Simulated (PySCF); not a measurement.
Isomers of C5H8Se, one conformer each. Level of theory: core-valence-separated Tamm–Dancoff BHandHLYP/aug-pcX-1 (pcseg-1 on H, def2-SVPD on Se) in PySCF, non-relativistic, gas phase, PBE0-D3(BJ)/def2-SVP geometry. Absolute energies from this functional tend to lie a few eV below measured edges; no shift was applied.

P. `C1=C[Se]CCC1`
Q. `C#CC[C@H](C)[SeH]`

Main lines, eV (oscillator strength):
1. C K: 282.9 (0.059), 283.4 (0.062), 284.9 (0.051), 285.4 (0.040), 285.5 (0.013)
2. C K: 283.6 (0.066), 283.7 (0.050), 283.7 (0.102), 283.8 (0.013), 285.0 (0.055)
Listed: the first five lines at most of each edge with a tenth or more of its strongest line's intensity; roots within 0.03 eV on the same or equivalent atoms are summed. Only the lowest roots were sought, and the top ones are left out.

**Question.** Which spectrum belongs to which isomer?

**Answer.** 1 = P, 2 = Q.
- P: first C line listed at 282.9 eV, hole on the alkene CH carbon (1s→π*).
- Q: first C line listed at 283.6 eV, hole on the terminal alkyne carbon (1s→π*).

**Question.** What are the ground-state energies of the isomers at BHandHLYP/aug-pcX-1 (pcseg-1 on H, def2-SVPD on Se), relative to the lowest?

**Answer.** P 0.0, Q 130.7 kJ/mol (electronic energies on these geometries, no dispersion or zero-point terms).

Of two timed runs behind this (inputs of 14 atoms), the shorter took 45 s of wall time and the longer 90 s, on one thread of AMD EPYC (where recorded). Some hosts were shared with other jobs.
